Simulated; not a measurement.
Coulomb parameter of the 6d shell of the seaborgium ion Sg2+ in the model configuration [Rn] 5f14 6d1 7s1 7p2, as a second difference U = [E(n + 0.25) + E(n - 0.25) - 2 E(n)] / (0.25)^2 with all orbitals relaxed. "Bare": the charge of the atom changes with n. "Screened": the 7p shell takes up the change at fixed total charge, which measures U(6d,6d) + U(7p,7p) - 2 U(6d,7p). Method: Dirac Kohn-Sham, PBE, spin-unpolarised, spherical densities, finite nucleus; open shells are shared between the two j in proportion to 2j + 1; Fermi nuclear charge, rms radius 5.97 fm (estimated from 0.836 A^(1/3) + 0.57 fm); computed with a radial shooting solver on a logarithmic mesh with Libxc functionals.

case,configuration,E - E(n) (eV)
start,[Rn] 5f14 6d1 7s1 7p2,0.000
bare +0.25,[Rn] 5f14 6d1.25 7s1 7p2,-6.015
bare -0.25,[Rn] 5f14 6d0.75 7s1 7p2,6.649
screened +0.25,[Rn] 5f14 6d1.25 7s1 7p1.75,-2.226
screened -0.25,[Rn] 5f14 6d0.75 7s1 7p2.25,2.306

U(bare) = 10.134 eV, U(screened by 7p) = 1.288 eV, against the Slater integral F0(6d,6d) = 12.347 eV with frozen orbitals.

Timing: 5 timed runs behind this took 0.18 s of wall time each, on one thread (processor not recorded).
